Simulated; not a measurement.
Harmonic frequencies (cm⁻¹) at PBE0-D4/def2-TZVP from the program: 111, 182, 213, 249, 271, 292, 517, 602, 612, 675, 722, 810, 833, 945, 984, 1274, 1452, 1455, 1581, 1589, 3051, 3144, 3166, 3523, 3548, 3626, 3651.

Each molecule was computed in one conformer, which needn't be the lowest.

Problem. Which molecule is it?
A. `CN[AsH]N`
B. `C[As](N)N`
C. `CC(=S)[SiH](F)Cl`
D. `C[SiH2]C(N)=O`

Solution. B.

Wall-clock times of runs on species here: PBE0-D4/def2-TZVP vibrational analysis (4 runs), 2.3 to 8 min each. They ran on 4 threads of Arm Neoverse V1 or Arm Neoverse V2 (where recorded). Some shared hosts; development build.
